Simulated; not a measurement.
Molecule: C4H4N, net charge 0, doublet state. It need not be the lowest isomer of its formula. SMILES: C=[C]CC#N
Structure (B3LYP-D3(BJ)/def2-TZVP minimum search):
```
C
C 1 1.3021
H 2 1.0845 1 122.09
H 2 1.0917 3 116.69 1 -180.00
C 1 1.4798 2 139.30 3 180.00
H 5 1.0939 1 110.46 2 -121.15
H 5 1.0939 6 106.61 1 120.05
C 5 1.4660 6 108.73 7 117.06
N 8 1.1497 6 151.63 5 -175.33
```
Charge 0, spin multiplicity 2.

Quantity: atomisation energy (electronic, to ground-state atoms), in eV. Valence correlation only, unless marked. Open shells are spin-unrestricted. No spin-orbit coupling. No relativistic terms. The coupled-cluster limit lacks core correlation, which all-electron functionals hold. CBS marks a two-point X^-3 extrapolation of the correlation energy; Hartree-Fock from the larger set. [CCSD(T)-MP2]/basis is that difference in the basis named.

```
level                            program  atomisation energy (eV)
------------------------  --------------  -----------------------
HF/STO-3G                        unnamed                    32.24
HF/6-31G*                        unnamed                    28.82
HF/cc-pVQZ                       unnamed                    29.10
PBE-D3(BJ)/def2-TZVPD    unnamed + dftd3                    42.52
BLYP/def2-TZVPD                  unnamed                    40.89
revPBE-D3(BJ)/def2-TZVPD  unnamed + dftd3                    41.24
revPBE/def2-TZVPD                unnamed                    40.79
```

Q: Estimate the value at RI-MP2/CBS(cc-pVTZ,cc-pVQZ)+[CCSD(T)-MP2]/cc-pVTZ as computed with an electronic-structure code.

A: 40.59 eV
